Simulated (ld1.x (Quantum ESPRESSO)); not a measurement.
Pseudopotential generation for protactinium (Pa): RRKJ, PBEsol, scalar-relativistic.

- Element: protactinium (Pa)
- Generator: ld1.x (Quantum ESPRESSO) 7.5
- Type: norm-conserving RRKJ (Kleinman–Bylander form)
- Functional: PBEsol
- Relativity: scalar-relativistic
- Frozen core: [Rn]
- Valence charge: 5
- Reference configuration: 5f3 6d0 7s2 7p0
- Partial waves: 7p (bound, empty): rc 3.75 bohr; 6d (bound, empty): rc 4.05 bohr; 5f (bound): rc 1.95 bohr; 7s (bound): rc 3.15 bohr
- Local potential: the s channel
- Core correction: none
- rho0: 0.02

All-electron outer shells of the reference configuration (PBEsol, scalar-relativistic, ld1.x):

| shell | level (eV) | outermost node (bohr) | outermost maximum (bohr) |
| --- | --- | --- | --- |
| 6s | -43.53 | 0.80 | 1.39 |
| 6p | -20.76 | 0.91 | 1.67 |
| 7s | -3.87 | 1.81 | 3.68 |
| 6d | -1.78 | 1.11 | 2.59 |
| 7p | -1.07 | 2.31 | 5.22 |
| 5f | -0.25 | 0.45 | 1.14 |

Task: Does this generation succeed?

Result: No. ld1.x (Quantum ESPRESSO) 7.5 stopped with "compute_chi: n is too large": the Bessel-function wave could not be built (negative determinant in compute_phi), and the routine for χ then failed on it.

Time and hardware: the calculation behind this lasted 0.86 s of wall time on one thread (processor not recorded).
